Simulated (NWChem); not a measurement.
AlH3SOF2; SMILES of its parts S.[Al]([OH])([F])[F]

```xyz
8

Al     0.0207    -0.6215    -0.0789
F      1.2462    -1.2466     0.8600
F     -1.5105    -0.6999     0.5846
O      0.1773    -0.6046    -1.7810
H      0.4625    -1.3495    -2.3112
S      0.2227     1.8541     0.0592
H      0.0501     1.8583    -1.2845
H     -1.0984     1.9877     0.3190
```
Atoms are numbered in this order, from 1.

Results from NWChem. Pople sets run with spherical d functions. Geometry: optimised at PBE0/def2-SVP. Atomic charges in e: unrestrained fits to the electrostatic potential beside Mulliken populations; buried atoms are poorly determined by the fit.

For level Hartree-Fock/6-31G*:

ESP Al1: 1.45
Mulliken Al1: 1.55
Mulliken F2: -0.61
Mulliken F3: -0.61
ESP O4: -1.02
Mulliken O4: -0.98
Mulliken S6: -0.22

Task: Estimate the same quantities for level B3LYP/def2-SVP.

Result: 
- ESP Al1: 1.23
- Mulliken Al1: 0.92
- Mulliken F2: -0.41
- Mulliken F3: -0.42
- ESP O4: -0.89
- Mulliken O4: -0.50
- Mulliken S6: -0.03
